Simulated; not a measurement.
Ga+, 30 electrons, occupied as [Ar] 3d10 4s2. All-electron calculation, scalar-relativistic Kohn-Sham, HCTH/407, spin-polarised, spherical densities, point nucleus. Program: a radial shooting solver on a logarithmic mesh with Libxc functionals.

Unscreened Slater integrals over Kohn-Sham orbitals (cm^-1). They are taken over the spin-up orbitals.

| integral | value |
|---|---|
| F0(4s,4s) | 89121 |
| F0(4s,3d) | 113950 |
| G2(4s,3d) | 11571 |
| F0(4s,3p) | 115700 |
| G1(4s,3p) | 6445.7 |
| F0(3d,3d) | 255970 |
| F2(3d,3d) | 117800 |
| F4(3d,3d) | 73175 |
| F0(3d,3p) | 272260 |
| F2(3d,3p) | 128100 |
| G1(3d,3p) | 157650 |
| G3(3d,3p) | 95847 |
| F0(3p,3p) | 292750 |
| F2(3p,3p) | 146130 |

Run time: the calculation behind this took 0.19 s (wall time) on one thread (processor not recorded).
